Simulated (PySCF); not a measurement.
PySCF input file for H8N2OSi2, SMILES N([SiH2]N)[SiH2]O, PBE/def2-TZVP. Coordinates come from a PBE-D3(BJ)/def2-SVP optimisation. The structure was generated by enumeration, and PubChem lists no compound with its InChIKey, so it may never have been made. Other conformers were not sampled.

```python
import numpy as np
from pyscf import gto, scf, dft, lo
from pyscf.data import radii
from pyscf.prop.polarizability import rks as pol

mol = gto.M(
    atom='''
    N    -1.47637451    1.55562930   -1.66351109
    Si   -1.39910715    0.02445073   -0.83702474
    N    -0.42149173   -0.10257308    0.62511562
    Si    1.11701013   -0.89081462    0.87841299
    O     2.41869523    0.15912325    1.08842035
    H    -2.09595392    2.28653412   -1.30578581
    H    -0.62915808    1.97083169   -2.05921879
    H    -0.79471453   -0.97715753   -1.77573207
    H    -2.82930716   -0.27623118   -0.48561859
    H    -0.79096832    0.39439818    1.44474087
    H     1.30762266   -1.78018526   -0.31987867
    H     1.11175099   -1.65963697    2.16349722
    H     2.60558842    0.72616199    0.31996560
    ''',
    basis='def2-TZVP',
    charge=0,
    spin=0,
    max_memory=1600,
    verbose=4,
)
mf = dft.RKS(mol, xc='pbe').density_fit(auxbasis='def2-universal-jkfit')
mf.grids.level = 3
mf.conv_tol = 1e-10
mf.max_cycle = 100
mf.kernel()
mf.analyze()

# [left out here: the lines that compute and print the populations, bond orders and multipoles]
```

Log of the run:

```
[...]
MO #162 energy= 2.82801442686072   occ= 0
MO #163 energy= 2.88044670121707   occ= 0
MO #164 energy= 3.0621907119845    occ= 0
MO #165 energy= 3.14920458273632   occ= 0
MO #166 energy= 3.18978313840039   occ= 0
MO #167 energy= 3.28563725122454   occ= 0
MO #168 energy= 3.69293098237358   occ= 0
MO #169 energy= 3.92893616000711   occ= 0
MO #170 energy= 3.98352602127781   occ= 0
MO #171 energy= 4.01170292295304   occ= 0
MO #172 energy= 4.07806419848456   occ= 0
MO #173 energy= 4.09346682011852   occ= 0
MO #174 energy= 4.13224302414024   occ= 0
MO #175 energy= 4.17524798904818   occ= 0
MO #176 energy= 4.18696031769497   occ= 0
MO #177 energy= 4.21221609533315   occ= 0
MO #178 energy= 4.2833318745902    occ= 0
MO #179 energy= 4.32639152294589   occ= 0
MO #180 energy= 4.58015983186285   occ= 0
MO #181 energy= 4.61248076409815   occ= 0
MO #182 energy= 4.66180896144631   occ= 0
MO #183 energy= 4.73300760805634   occ= 0
MO #184 energy= 4.77673029265642   occ= 0
MO #185 energy= 4.82324117843975   occ= 0
MO #186 energy= 4.88546471604123   occ= 0
MO #187 energy= 4.93323374740437   occ= 0
MO #188 energy= 4.99659193853013   occ= 0
MO #189 energy= 5.0257521770564    occ= 0
MO #190 energy= 5.03729807181786   occ= 0
MO #191 energy= 5.05511699777447   occ= 0
MO #192 energy= 5.08876235020882   occ= 0
MO #193 energy= 5.11695033041554   occ= 0
MO #194 energy= 5.17829758721191   occ= 0
MO #195 energy= 5.29097868836864   occ= 0
MO #196 energy= 5.33871169548385   occ= 0
MO #197 energy= 5.35565411187144   occ= 0
MO #198 energy= 5.51961379813986   occ= 0
MO #199 energy= 6.00368926939328   occ= 0
MO #200 energy= 6.08425915264725   occ= 0
MO #201 energy= 6.11633348584193   occ= 0
MO #202 energy= 6.22228209797003   occ= 0
MO #203 energy= 6.25019733618921   occ= 0
MO #204 energy= 6.26815981845725   occ= 0
MO #205 energy= 6.37871945271615   occ= 0
MO #206 energy= 6.43230586985799   occ= 0
MO #207 energy= 6.49394974293972   occ= 0
MO #208 energy= 6.62655487794615   occ= 0
MO #209 energy= 6.83051757390312   occ= 0
MO #210 energy= 6.86748527333035   occ= 0
MO #211 energy= 11.2026616942079   occ= 0
MO #212 energy= 11.2849080060506   occ= 0
MO #213 energy= 31.347392143976    occ= 0
MO #214 energy= 31.5766058178062   occ= 0
MO #215 energy= 43.0666319946152   occ= 0
 ** Mulliken pop on meta-lowdin orthogonal AOs  **
 ** Mulliken pop  **
pop of  0 N 1s            1.99989
pop of  0 N 2s            1.35240
pop of  0 N 3s            0.00237
pop of  0 N 4s            0.00247
pop of  0 N 5s            0.00021
pop of  0 N 2px           1.35104
pop of  0 N 2py           1.34657
pop of  0 N 2pz           1.61928
pop of  0 N 3px           0.00697
pop of  0 N 3py           0.00239
pop of  0 N 3pz           0.01923
pop of  0 N 4px           0.00062
pop of  0 N 4py           0.00097
pop of  0 N 4pz           0.00121
pop of  0 N 3dxy          0.00072
pop of  0 N 3dyz          0.00181
pop of  0 N 3dz^2         0.00135
pop of  0 N 3dxz          0.00160
pop of  0 N 3dx2-y2       0.00096
pop of  0 N 4dxy          0.00019
pop of  0 N 4dyz          0.00022
pop of  0 N 4dz^2         0.00018
pop of  0 N 4dxz          0.00014
pop of  0 N 4dx2-y2       0.00014
pop of  0 N 4f-3          0.00037
pop of  0 N 4f-2          0.00044
pop of  0 N 4f-1          0.00018
pop of  0 N 4f+0          0.00029
pop of  0 N 4f+1          0.00015
pop of  0 N 4f+2          0.00039
pop of  0 N 4f+3          0.00015
pop of  1 Si 1s           1.99998
pop of  1 Si 2s           1.99957
pop of  1 Si 3s           1.00876
pop of  1 Si 4s           0.00369
pop of  1 Si 5s           0.00033
pop of  1 Si 2px          1.99979
pop of  1 Si 2py          1.99979
pop of  1 Si 2pz          1.99979
pop of  1 Si 3px          0.79244
pop of  1 Si 3py          0.66816
pop of  1 Si 3pz          0.68151
pop of  1 Si 4px          0.00742
pop of  1 Si 4py          0.00836
pop of  1 Si 4pz          0.01043
pop of  1 Si 5px          0.00086
pop of  1 Si 5py          0.00119
pop of  1 Si 5pz          0.00120
pop of  1 Si 6px          0.00011
pop of  1 Si 6py          0.00016
pop of  1 Si 6pz          0.00016
pop of  1 Si 3dxy         0.00716
pop of  1 Si 3dyz         0.01429
pop of  1 Si 3dz^2        0.01007
pop of  1 Si 3dxz         0.00835
pop of  1 Si 3dx2-y2      0.01091
pop of  1 Si 4dxy         0.00098
pop of  1 Si 4dyz         0.00239
pop of  1 Si 4dz^2        0.00136
pop of  1 Si 4dxz         0.00182
pop of  1 Si 4dx2-y2      0.00203
pop of  1 Si 4f-3         0.00032
pop of  1 Si 4f-2         0.00057
pop of  1 Si 4f-1         0.00051
pop of  1 Si 4f+0         0.00019
pop of  1 Si 4f+1         0.00061
pop of  1 Si 4f+2         0.00083
pop of  1 Si 4f+3         0.00038
pop of  2 N 1s            1.99990
pop of  2 N 2s            1.38505
pop of  2 N 3s            0.00239
pop of  2 N 4s            0.00291
pop of  2 N 5s            0.00031
pop of  2 N 2px           1.44952
pop of  2 N 2py           1.56225
pop of  2 N 2pz           1.34362
pop of  2 N 3px           0.00536
pop of  2 N 3py           0.01226
pop of  2 N 3pz           0.00277
pop of  2 N 4px           0.00175
pop of  2 N 4py           0.00056
pop of  2 N 4pz           0.00137
pop of  2 N 3dxy          0.00168
pop of  2 N 3dyz          0.00075
pop of  2 N 3dz^2         0.00062
pop of  2 N 3dxz          0.00062
pop of  2 N 3dx2-y2       0.00084
pop of  2 N 4dxy          0.00034
pop of  2 N 4dyz          0.00015
pop of  2 N 4dz^2         0.00012
pop of  2 N 4dxz          0.00027
pop of  2 N 4dx2-y2       0.00022
pop of  2 N 4f-3          0.00042
pop of  2 N 4f-2          0.00031
pop of  2 N 4f-1          0.00029
pop of  2 N 4f+0          0.00010
pop of  2 N 4f+1          0.00047
pop of  2 N 4f+2          0.00021
pop of  2 N 4f+3          0.00028
pop of  3 Si 1s           1.99998
pop of  3 Si 2s           1.99957
pop of  3 Si 3s           0.99400
pop of  3 Si 4s           0.00455
pop of  3 Si 5s           0.00036
pop of  3 Si 2px          1.99979
pop of  3 Si 2py          1.99979
pop of  3 Si 2pz          1.99980
pop of  3 Si 3px          0.52677
pop of  3 Si 3py          0.64903
pop of  3 Si 3pz          0.85337
pop of  3 Si 4px          0.01019
pop of  3 Si 4py          0.00973
pop of  3 Si 4pz          0.00960
pop of  3 Si 5px          0.00198
pop of  3 Si 5py          0.00112
pop of  3 Si 5pz          0.00063
pop of  3 Si 6px          0.00023
pop of  3 Si 6py          0.00013
pop of  3 Si 6pz          0.00009
pop of  3 Si 3dxy         0.01120
pop of  3 Si 3dyz         0.01285
pop of  3 Si 3dz^2        0.00660
pop of  3 Si 3dxz         0.00707
pop of  3 Si 3dx2-y2      0.01856
pop of  3 Si 4dxy         0.00209
pop of  3 Si 4dyz         0.00279
pop of  3 Si 4dz^2        0.00211
pop of  3 Si 4dxz         0.00115
pop of  3 Si 4dx2-y2      0.00185
pop of  3 Si 4f-3         0.00083
pop of  3 Si 4f-2         0.00023
pop of  3 Si 4f-1         0.00090
pop of  3 Si 4f+0         0.00017
pop of  3 Si 4f+1         0.00029
pop of  3 Si 4f+2         0.00028
pop of  3 Si 4f+3         0.00087
pop of  4 O 1s            1.99993
pop of  4 O 2s            1.66130
pop of  4 O 3s            0.00368
pop of  4 O 4s            0.00120
pop of  4 O 5s            0.00014
pop of  4 O 2px           1.74115
pop of  4 O 2py           1.64855
pop of  4 O 2pz           1.64418
pop of  4 O 3px           0.00481
pop of  4 O 3py           0.00528
pop of  4 O 3pz           0.00405
pop of  4 O 4px           0.00103
pop of  4 O 4py           0.00049
pop of  4 O 4pz           0.00036
pop of  4 O 3dxy          0.00250
pop of  4 O 3dyz          0.00286
pop of  4 O 3dz^2         0.00313
pop of  4 O 3dxz          0.00206
pop of  4 O 3dx2-y2       0.00109
pop of  4 O 4dxy          0.00046
pop of  4 O 4dyz          0.00016
pop of  4 O 4dz^2         0.00027
pop of  4 O 4dxz          0.00024
pop of  4 O 4dx2-y2       0.00018
pop of  4 O 4f-3          0.00022
pop of  4 O 4f-2          0.00019
pop of  4 O 4f-1          0.00032
pop of  4 O 4f+0          0.00001
pop of  4 O 4f+1          0.00005
pop of  4 O 4f+2          0.00009
pop of  4 O 4f+3          0.00016
pop of  5 H 1s            0.75506
pop of  5 H 2s            0.00485
pop of  5 H 3s            0.00378
pop of  5 H 2px           0.00071
pop of  5 H 2py           0.00041
pop of  5 H 2pz           0.00135
pop of  6 H 1s            0.75887
pop of  6 H 2s            0.00484
pop of  6 H 3s            0.00375
pop of  6 H 2px           0.00074
pop of  6 H 2py           0.00028
pop of  6 H 2pz           0.00138
pop of  7 H 1s            1.09613
pop of  7 H 2s            0.00270
pop of  7 H 3s            0.00074
pop of  7 H 2px           0.00069
pop of  7 H 2py           0.00156
pop of  7 H 2pz           0.00154
pop of  8 H 1s            1.10156
pop of  8 H 2s            0.00283
pop of  8 H 3s            0.00090
pop of  8 H 2px           0.00322
pop of  8 H 2py           0.00020
pop of  8 H 2pz           0.00041
pop of  9 H 1s            0.75431
pop of  9 H 2s            0.00442
pop of  9 H 3s            0.00363
pop of  9 H 2px           0.00061
pop of  9 H 2py           0.00107
pop of  9 H 2pz           0.00059
pop of  10 H 1s           1.11037
pop of  10 H 2s           0.00280
pop of  10 H 3s           0.00123
pop of  10 H 2px          0.00032
pop of  10 H 2py          0.00128
pop of  10 H 2pz          0.00257
pop of  11 H 1s           1.09957
pop of  11 H 2s           0.00325
pop of  11 H 3s           0.00096
pop of  11 H 2px          0.00021
pop of  11 H 2py          0.00094
pop of  11 H 2pz          0.00315
pop of  12 H 1s           0.64456
pop of  12 H 2s           0.00641
pop of  12 H 3s           0.00567
pop of  12 H 2px          0.00145
pop of  12 H 2py          0.00117
pop of  12 H 2pz          0.00117
 [note: PySCF takes these on meta-Lowdin orbitals]
 ** Mulliken atomic charges  **
charge of    0N =     -0.71489
charge of    1Si =      0.75352
charge of    2N =     -0.77774
charge of    3Si =      0.86946
charge of    4O =     -0.73012
charge of    5H =      0.23384
charge of    6H =      0.23014
charge of    7H =     -0.10336
charge of    8H =     -0.10912
charge of    9H =      0.23537
charge of   10H =     -0.11856
charge of   11H =     -0.10809
charge of   12H =      0.33955
Dipole moment(X, Y, Z, Debye): -0.45423,  2.22743, -0.52293
Mulliken charges [-0.575   0.3095 -0.4263  0.3685 -0.481   0.2279  0.2232 -0.0284 -0.0386
  0.2102 -0.0504 -0.0412  0.3015] spin [0. 0. 0. 0. 0. 0. 0. 0. 0. 0. 0. 0. 0.]
lowdin charges [-0.2784  0.0673 -0.2111  0.0416 -0.1424  0.1568  0.1542 -0.0267 -0.0349
  0.1771 -0.039  -0.0374  0.1727] spin [0. 0. 0. 0. 0. 0. 0. 0. 0. 0. 0. 0. 0.]
meta_lowdin charges [-0.7149  0.7535 -0.7777  0.8695 -0.7301  0.2338  0.2301 -0.1034 -0.1091
  0.2354 -0.1186 -0.1081  0.3396] spin [0. 0. 0. 0. 0. 0. 0. 0. 0. 0. 0. 0. 0.]
IAO charges [-0.8361  0.9241 -0.923   1.0219 -0.775   0.2658  0.262  -0.1318 -0.1379
  0.2658 -0.1518 -0.1396  0.3556] spin [0. 0. 0. 0. 0. 0. 0. 0. 0. 0. 0. 0. 0.]
bond order N1-Si2: Mayer 1.205, Wiberg (Lowdin) 1.568
bond order Si2-N3: Mayer 1.086, Wiberg (Lowdin) 1.396
bond order Si2-Si4: Mayer 0.071, Wiberg (Lowdin) 0.214
bond order N3-Si4: Mayer 1.141, Wiberg (Lowdin) 1.445
bond order Si4-O5: Mayer 1.219, Wiberg (Lowdin) 1.683
bond order N1-H6: Mayer 0.917, Wiberg (Lowdin) 0.955
bond order N1-H7: Mayer 0.917, Wiberg (Lowdin) 0.957
bond order Si2-H8: Mayer 0.947, Wiberg (Lowdin) 0.911
bond order Si2-H9: Mayer 0.939, Wiberg (Lowdin) 0.918
bond order N3-H10: Mayer 0.891, Wiberg (Lowdin) 0.880
bond order Si4-H11: Mayer 0.920, Wiberg (Lowdin) 0.918
bond order Si4-H12: Mayer 0.933, Wiberg (Lowdin) 0.927
bond order Si4-H13: Mayer 0.032, Wiberg (Lowdin) 0.110
bond order O5-H13: Mayer 0.885, Wiberg (Lowdin) 1.019
dipole / D [-0.4542  2.2274 -0.5229] traceless quadrupole (Buckingham) / D A [[ -3.148   -0.6024 -10.9563]
 [ -0.6024   6.4618  -1.9571]
 [-10.9563  -1.9571  -3.3138]]
ESP charges [-1.045   0.6989 -0.9268  0.6413 -0.656   0.3954  0.4096 -0.0738 -0.1083
  0.4297 -0.1109 -0.0819  0.4278]
Isotropic polarizability 73.4031214725
Polarizability anisotropy 7.25963528653
 [note: both in bohr^3. PySCF forms this anisotropy from the diagonal elements alone, so it depends on the orientation; the off-diagonal elements here (xy -4.83, xz 8.57, yz -6.45) make the true, rotation-invariant anisotropy much larger]
```

Self-consistency was reached.
